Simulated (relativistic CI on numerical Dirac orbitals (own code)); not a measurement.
# Calculated levels, Tl XII

Method of calculation: Dirac-Coulomb-Breit CI, separate exchange-only KLI orbitals for each configuration, a model potential for QED, unscaled Slater integrals (own radial code, finite nucleus).

CI space (outside the closed core [Kr] 4d10): 4f14 5s2 5p6 5d2, 4f14 5s2 5p6 5d 6s, 4f14 5s2 5p6 5d 5f, 4f14 5s2 5p5 5d3, 4f14 5s2 5p6 6s2, 4f14 5s2 5p6 5d 6p, 4f14 5s2 5p6 5f2, 4f14 5s2 5p6 5d 5g, 4f14 5s2 5p6 6s 6p, 4f14 5s 5p6 5d3, 4f14 5s2 5p6 5f 6s, 4f14 5s2 5p5 5d2 5f, 4f14 5s2 5p6 5d 6d, 4f14 5s2 5p6 6p2, 4f14 5s2 5p6 5f 6p, 4f14 5s2 5p6 5g2, 4f14 5s2 5p6 5d 7s, 4f14 5s2 5p5 5d2 5g, 4f14 5s2 5p5 5d2 6s, 4f14 5s2 5p6 5d 7p, 4f14 5s2 5p6 5g 6s, 4f14 5s2 5p6 5d 6f, 4f14 5s 5p6 5d2 5f, 4f13 5s2 5p6 5d3, 4f14 5s2 5p6 5d 7d, 4f14 5s2 5p6 5g 6p, 4f14 5s2 5p5 5d2 6p, 4f14 5s2 5p6 5d 8s, 4f14 5s2 5p6 5f 5g, 4f14 5p6 5d4, 4f14 5p5 5d5. Double excitations out of closed p, d and f shells are left out; levels of such configurations are missing from the list, as are those of other unlisted configurations, and high levels can miss mixing partners. Some configurations lack a partner that the ground configuration has and come out too high, among them 4f14 5s2 5p5 5d2 5f, 4f14 5s2 5p5 5d2 5g, 4f14 5s2 5p5 5d2 6s, 4f14 5s 5p6 5d2 5f, 4f14 5s2 5p5 5d2 6p.

The lowest level is 4f14 5s2 5p6 5d2 3F_2, with 83 % of that term; Hund's rules for 4f14 5s2 5p6 5d2 give 3F with J = 2, in agreement.

```
No.       Configuration  Term  J  E (cm⁻¹)   %  Lifetime (s)        jj configuration (%)
  1    4f14 5s2 5p6 5d2    3F  2         0  83                              5d3/2^2 (95)
  2    4f14 5s2 5p6 5d2    3F  3     23547  99      3.57e-03            5d3/2 5d5/2 (99)
  3    4f14 5s2 5p6 5d2    3P  0     24854  86      9.55e-01                5d3/2^2 (90)
  4    4f14 5s2 5p6 5d2    3P  2     37067  47      5.10e-03            5d3/2 5d5/2 (95)
  5    4f14 5s2 5p6 5d2    3F  4     37568  65      2.72e-02            5d3/2 5d5/2 (78)
  6    4f14 5s2 5p6 5d2    3P  1     40755  99      1.16e-02            5d3/2 5d5/2 (99)
  7    4f14 5s2 5p6 5d2    1G  4     60549  65      2.25e-03                5d5/2^2 (78)
  8    4f14 5s2 5p6 5d2    3P  2     66563  51      1.86e-03                5d5/2^2 (98)
  9    4f14 5s2 5p6 5d2    1S  0    103804  86      5.25e-04                5d5/2^2 (90)
 10  4f14 5s2 5p6 5d 6s    3D  1    363152  99      1.23e-06               5d3/2 6s (99)
 11  4f14 5s2 5p6 5d 6s    3D  2    366108  73      1.11e-06               5d3/2 6s (97)
 12  4f14 5s2 5p6 5d 6s    3D  3    391039  99      1.16e-06               5d5/2 6s (99)
 13  4f14 5s2 5p6 5d 6s    1D  2    397602  73      9.64e-07               5d5/2 6s (97)
 14  4f14 5s2 5p6 5d 6p   3F°  2    491556  69      3.39e-11            5d3/2 6p1/2 (98)
 15    4f14 5s2 5p5 5d3   5F°  2    496640  34      1.98e-09        5p3/2^3 5d3/2^3 (75)
 16  4f14 5s2 5p6 5d 6p   3D°  1    496940  60      1.81e-11            5d3/2 6p1/2 (92)
 17    4f14 5s2 5p5 5d3   5D°  1    499435  47      3.21e-10        5p3/2^3 5d3/2^3 (67)
 18    4f14 5s2 5p5 5d3   5D°  0    505136  88      3.49e-09        5p3/2^3 5d3/2^3 (59)
 19    4f14 5s2 5p5 5d3   5F°  3    506366  48      3.42e-09  5p3/2^3 5d3/2^2 5d5/2 (74)
 20    4f14 5s2 5p5 5d3   5S°  2    515083  51      2.53e-08  5p3/2^3 5d3/2^2 5d5/2 (77)
 21    4f14 5s2 5p5 5d3   5F°  4    515640  46      8.37e-09  5p3/2^3 5d3/2^2 5d5/2 (68)
 22    4f14 5s2 5p5 5d3   5D°  3    519094  23      1.18e-09        5p3/2^3 5d3/2^3 (64)
 23  4f14 5s2 5p6 5d 6p   3D°  2    521910  46      1.93e-11            5d5/2 6p1/2 (96)
 24  4f14 5s2 5p6 5d 6p   3F°  3    523536  48      2.29e-11            5d5/2 6p1/2 (91)
 25    4f14 5s2 5p5 5d3   3F°  2    524246  42      7.56e-10  5p3/2^3 5d3/2^2 5d5/2 (84)
 26    4f14 5s2 5p5 5d3   5G°  5    526032  43      6.81e-09  5p3/2^3 5d3/2^2 5d5/2 (61)
 27    4f14 5s2 5p5 5d3   3D°  1    527884  39      4.52e-10  5p3/2^3 5d3/2^2 5d5/2 (82)
 28    4f14 5s2 5p5 5d3   5D°  4    529509  40      1.71e-09  5p3/2^3 5d3/2^2 5d5/2 (73)
 29    4f14 5s2 5p5 5d3   3G°  3    530772  45      5.20e-10  5p3/2^3 5d3/2^2 5d5/2 (78)
 30    4f14 5s2 5p5 5d3   5G°  6    534434  48      4.23e-02  5p3/2^3 5d3/2^2 5d5/2 (71)
```

Energies count from the lowest computed level; ° marks odd parity; lifetimes are radiative, by E1, M1, E2, M2, E3 decay to levels of this space only. Filled j subshells are mostly left out of the jj labels.

The mean weight of the leading LS term, summed over parents, in these 30 levels is 61 %, and that of the leading jj configuration (from the same eigenvectors) 84 %, so jj coupling describes them better and the LS labels are nominal.

At this charge transitions that keep the count of f electrons are usually good to a few per cent. Terms inside the open d or f shell come out 10 to 20 % too wide with unscaled integrals. Levels and lines within the n = 5 or 6 shells can be off by up to 10 % or somewhat more, and those that change n by about 2 %, since core polarisation is missing. Levels that differ in their count of f electrons can be misplaced by several ten thousand cm⁻¹, since the correlation energy of f electrons is missing or only estimated; rates across such gaps can be off by orders of magnitude.

LS names give the leading component of a level, which can be under half, so a name can repeat, a term be missing and a line seem to break the LS rules.

Run time: the calculation behind this took 7.6 s (wall time) on one thread of Arm Neoverse N1. The host was shared with other jobs.
